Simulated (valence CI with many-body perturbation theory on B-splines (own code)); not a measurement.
## Sg XXXIV: what the settings do

Computed by configuration interaction combined with many-body perturbation theory (CI+MBPT): five valence electrons over a frozen Dirac-Fock core [Xe] 4f14, a basis of 6 s, 6 p, 5 d, 5 f, 1 g functions for each j, with the one-electron correlation potential Σ1, the two-electron term Σ2, the three-electron term Σ3, Breit, model QED; selected CI, second order for the rest (own B-spline code, finite nucleus).

No measured spectrum was set against this ion. As an estimate, large intervals hold to a few tenths of a per cent, small ones and those within an open d or f shell to about a per cent. Only levels of the ground parity were solved; by the run's estimate the other parity begins above the list, which can be wrong where configurations are misplaced.

The reference run has the lowest level (5d3/2^4 5d5/2) J=5/2 and an ionisation energy of 1074.81 eV. Its largest variational space holds 10000 state functions.

Levels are named by their leading jj configuration (3d3/2^4 stands for four electrons in 3d with j = 3/2), which in mixed levels can hold well under half, so a name can repeat and another be missing. Letters in brackets count levels of one name in rising energy.

Changed runs:
A. scale of Σ1 1 → 1.1
B. averaging of valence orbitals over low configurations on → off
C. correlating orbitals by l 3 3 3 3 1 → 4 4 0 0 0
D. start configuration 5d5 → 5d6 (bad on purpose)

Excitation energies of the reference run in cm⁻¹, and shifts in cm⁻¹:

| Level | Reference | A | B | C |
| --- | --- | --- | --- | --- |
| (5d3/2^3 5d5/2^2) J=5/2 [a] | 189787 | +186 | +11 | -639 |
| (5d3/2^3 5d5/2^2) J=7/2 [a] | 217167 | +185 | +10 | +296 |
| (5d3/2^3 5d5/2^2) J=3/2 [a] | 220762 | +185 | +7.5 | +283 |
| (5d3/2^3 5d5/2^2) J=11/2 | 224196 | +186 | +14 | +301 |
| (5d3/2^3 5d5/2^2) J=9/2 | 234278 | +187 | -15 | +792 |
| (5d3/2^3 5d5/2^2) J=5/2 [b] | 242108 | +188 | +8.9 | +1202 |
| (5d3/2^3 5d5/2^2) J=1/2 | 250727 | +191 | +7.2 | +1369 |
| (5d3/2^3 5d5/2^2) J=7/2 [b] | 251924 | +187 | +9.4 | +1328 |
| (5d3/2^3 5d5/2^2) J=3/2 [b] | 292904 | +192 | -3.2 | +2068 |
| (5d3/2^2 5d5/2^3) J=5/2 [a] | 404469 | +368 | +18 | -545 |
| (5d3/2^2 5d5/2^3) J=7/2 [a] | 425736 | +371 | +20 | +167 |
| (5d3/2^2 5d5/2^3) J=11/2 | 430378 | +372 | +25 | +147 |
| Ionisation energy (eV) | 1074.81 | +0.23 | +0.0052 | -0.16 |

Run D: It gave no result: the electrons of core and valence do not add up to the charge. The program said: "core and valence hold 74 electrons, the ion has 73".

Run times: 4 of the runs behind this took 80 s to 2.4 min of wall time each, on one thread of Arm Neoverse N1. The hosts were shared with other jobs.
